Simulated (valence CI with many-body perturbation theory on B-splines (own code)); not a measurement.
# Sg III: electric-dipole lines

Computed by relativistic CI+MBPT: four valence electrons over a frozen Dirac-Fock core [Rn] 5f14, a basis of 7 s, 7 p, 8 d, 6 f, 4 g, 1 h functions for each j, with the one-electron correlation potential Σ1 (screened to all orders), the two-electron term Σ2, the three-electron term Σ3, Breit, model QED; selected single and double excitations, second order for the rest, scaled by the run's own slope (own B-spline code, finite nucleus).

No measured levels were compared; by estimate terms of the open shell hold to 2 to 4 % of their energy, and close levels can change places; different configurations can be misplaced against each other by 1,000 to 8,000 cm⁻¹. Among the levels kept, up to 410 cm⁻¹ of a level comes from second order outside the variational space, and about a tenth of that is noise between levels of different J, which matters for small intervals.

Lines 201 to 250 of 564 in falling wavelength, among levels below 12.309 eV, chosen from the strongest by gf and those to the six lowest levels. Wavelengths and rates use the calculated energies, so an error of 2000 cm⁻¹ moves a line at 1728 Å by 3.5 % and its rate by three times that or more. Electric multipoles are in the length gauge, E1 and E2 with the static RPA response of the core. Weak lines are less certain than strong ones. Lines between different terms over intervals too small for the method are left out, as are lines whose strength nearly cancels. Where a level lies close to another of its J and parity, the split of strength between their lines is uncertain. The highest levels of a list are the least certain.

Levels are named by their leading jj configuration (3d3/2^4 stands for four electrons in 3d with j = 3/2), which in mixed levels can hold well under half, so a name can repeat and another be missing. Letters in brackets count levels of one name in rising energy.

```tsv
λ vac (Å)	Upper	Lower	A (s⁻¹)	log gf	Branch %
1728	(6d5/2^2 7s 7p1/2) J=4 [c]	(6d3/2^2 6d5/2^2) J=4 [a]	3.76e+07	-0.82	7.2
1725	(6d3/2 6d5/2^2 7p1/2) J=6	(6d3/2 6d5/2^2 7s) J=5 [a]	4.11e+07	-0.62	8.0
1723	(6d3/2^2 7s 7p3/2) J=3 [b]	(6d3/2 6d5/2^2 7s) J=3 [a]	4.55e+07	-0.85	3.3
1715	(6d3/2 6d5/2 7s 7p3/2) J=3 [h]	(6d3/2 6d5/2^2 7s) J=4 [c]	6.24e+07	-0.72	3.8
1713	(6d3/2 6d5/2 7s 7p3/2) J=4 [d]	(6d3/2 6d5/2^2 7s) J=5 [b]	5.50e+07	-0.66	4.9
1713	(6d3/2^2 6d5/2 7p3/2) J=4 [b]	(6d3/2 6d5/2^2 7s) J=3 [c]	5.19e+07	-0.69	3.5
1712	(6d3/2 6d5/2^2 7p1/2) J=4 [c]	(6d3/2 6d5/2^2 7s) J=4 [a]	1.05e+08	-0.38	17.9
1710	(6d3/2^2 6d5/2 7p3/2) J=5 [b]	(6d3/2 6d5/2^2 7s) J=4 [b]	3.07e+07	-0.83	2.1
1709	(6d3/2 6d5/2^2 7p3/2) J=5	(6d3/2^2 6d5/2^2) J=6	3.48e+07	-0.78	2.8
1706	(6d3/2^3 7p3/2) J=3	(6d3/2^2 6d5/2 7s) J=3 [b]	4.99e+07	-0.82	5.2
1704	(6d3/2 6d5/2^2 7p1/2) J=3 [b]	(6d3/2 6d5/2^2 7s) J=3 [a]	7.71e+07	-0.63	8.5
1704	(6d3/2 6d5/2^2 7p1/2) J=2 [c]	(6d3/2 6d5/2^2 7s) J=2 [a]	8.09e+07	-0.75	9.0
1703	(6d3/2 6d5/2^2 7p1/2) J=3 [e]	(6d3/2 6d5/2^2 7s) J=4 [b]	2.49e+08	-0.12	20.9
1701	(6d5/2^2 7s 7p3/2) J=3	(6d3/2^2 6d5/2^2) J=4 [b]	1.86e+08	-0.25	12.1
1697	(6d3/2 6d5/2 7s 7p1/2) J=0	(6d3/2^3 7s) J=1	8.24e+07	-1.45	30.7
1696	(6d3/2^2 6d5/2 7p3/2) J=3 [b]	(6d3/2^2 6d5/2^2) J=4 [a]	6.08e+07	-0.74	4.1
1694	(6d3/2 6d5/2 7s 7p3/2) J=2 [a]	(6d3/2 6d5/2^2 7s) J=3 [b]	7.92e+07	-0.77	6.9
1694	(6d3/2 6d5/2 7s 7p1/2) J=3 [c]	(6d3/2^2 6d5/2 7s) J=3 [a]	9.32e+07	-0.55	20.7
1691	(6d3/2 6d5/2 7s 7p3/2) J=2 [b]	(6d3/2 6d5/2^2 7s) J=3 [d]	2.71e+08	-0.24	16.4
1688	(6d3/2 6d5/2 7s 7p1/2) J=1 [c]	(6d3/2^3 6d5/2) J=1	1.77e+08	-0.64	23.1
1687	(6d3/2^2 6d5/2 7p3/2) J=4 [b]	(6d3/2^2 6d5/2^2) J=5	3.81e+08	0.17	25.9
1685	(6d3/2 6d5/2 7s 7p1/2) J=1 [a]	(6d3/2^3 7s) J=2	9.53e+07	-0.92	35.0
1683	(6d3/2 6d5/2 7s 7p3/2) J=3 [e]	(6d3/2 6d5/2^2 7s) J=3 [c]	1.45e+08	-0.37	11.9
1682	(6d3/2^2 6d5/2 7p3/2) J=4 [e]	(6d3/2 6d5/2^2 7s) J=4 [b]	3.99e+07	-0.82	2.0
1680	(6d3/2^2 6d5/2 7p3/2) J=6	(6d3/2 6d5/2^2 7s) J=6	6.88e+07	-0.42	6.8
1679	(6d3/2 6d5/2 7s 7p1/2) J=4 [b]	(6d3/2^2 6d5/2 7s) J=3 [a]	3.98e+07	-0.82	13.0
1678	(6d3/2^2 6d5/2 7p3/2) J=4 [c]	(6d3/2^2 6d5/2^2) J=5	1.80e+08	-0.17	14.1
1669	(6d3/2 6d5/2 7s 7p3/2) J=5 [b]	(6d3/2^2 6d5/2^2) J=6	8.42e+08	0.59	45.0
1667	(6d3/2^2 7s 7p3/2) J=3 [b]	(6d3/2^2 6d5/2 7s) J=4 [b]	1.84e+08	-0.27	13.5
1667	(6d3/2^2 6d5/2 7p1/2) J=3 [c]	(6d3/2^2 6d5/2 7s) J=3 [b]	5.43e+07	-0.80	5.1
1664	(6d3/2^3 7p3/2) J=0	(6d3/2^3 6d5/2) J=1	5.27e+08	-0.66	25.5
1663	(6d5/2^3 7p1/2) J=5	(6d3/2 6d5/2^2 7s) J=4 [b]	6.37e+07	-0.54	6.2
1659	(6d3/2 6d5/2^2 7p1/2) J=2 [e]	(6d3/2 6d5/2^2 7s) J=3 [c]	2.53e+08	-0.28	25.2
1655	(6d3/2 6d5/2 7s 7p3/2) J=2 [c]	(6d3/2 6d5/2^2 7s) J=3 [d]	1.57e+08	-0.49	13.5
1650	(6d3/2 6d5/2^2 7p1/2) J=3 [b]	(6d3/2^2 6d5/2 7s) J=4 [b]	5.59e+07	-0.80	6.2
1650	(6d3/2^3 7p3/2) J=3	(6d3/2 6d5/2 7s^2) J=4	1.16e+08	-0.48	12.2
1648	(6d3/2^2 6d5/2 7p3/2) J=5 [b]	(6d3/2^2 6d5/2^2) J=5	5.82e+07	-0.58	4.0
1647	(6d3/2 6d5/2 7s 7p3/2) J=3 [e]	(6d5/2^2 7s^2) J=2	7.59e+07	-0.67	6.2
1646	(6d3/2 6d5/2^2 7p3/2) J=2	(6d3/2 6d5/2^2 7s) J=3 [e]	1.31e+08	-0.57	6.0
1644	(6d3/2^2 7s 7p3/2) J=2 [b]	(6d3/2 6d5/2^2 7s) J=3 [a]	1.27e+08	-0.59	13.4
1643	(6d3/2^3 7p3/2) J=1	(6d3/2^2 6d5/2 7s) J=2 [b]	3.08e+08	-0.43	15.0
1643	(6d3/2 6d5/2^2 7p1/2) J=3 [a]	(6d3/2^2 6d5/2 7s) J=4 [a]	2.64e+08	-0.13	41.8
1642	(6d3/2^2 6d5/2 7p3/2) J=2 [c]	(6d3/2 6d5/2^2 7s) J=3 [b]	1.80e+08	-0.44	9.7
1641	(6d3/2 6d5/2^2 7p1/2) J=3 [d]	(6d3/2^2 6d5/2^2) J=4 [a]	3.62e+08	0.01	26.9
1638	(6d3/2^2 7s 7p3/2) J=3 [a]	(6d3/2 6d5/2 7s^2) J=3	6.40e+07	-0.74	6.3
1635	(6d3/2 6d5/2 7s 7p3/2) J=4 [c]	(6d3/2 6d5/2^2 7s) J=4 [b]	4.09e+07	-0.83	5.1
1632	(6d3/2 6d5/2 7s 7p1/2) J=3 [b]	(6d3/2^3 7s) J=2	3.43e+07	-1.02	9.4
1632	(6d3/2 7s^2 7p3/2) J=2	(6d3/2^2 6d5/2^2) J=2 [a]	7.79e+07	-0.81	10.0
1631	(6d3/2 6d5/2^2 7p1/2) J=4 [c]	(6d3/2^2 6d5/2 7s) J=3 [b]	6.46e+07	-0.63	11.0
1626	(6d3/2 7s^2 7p1/2) J=1	(6d3/2^2 7s^2) J=2	4.56e+08	-0.27	59.6
```

The calculation behind this took 5.1 min on one thread of Intel Xeon at 2.3 GHz. The host was shared with other jobs, which can slow a run.
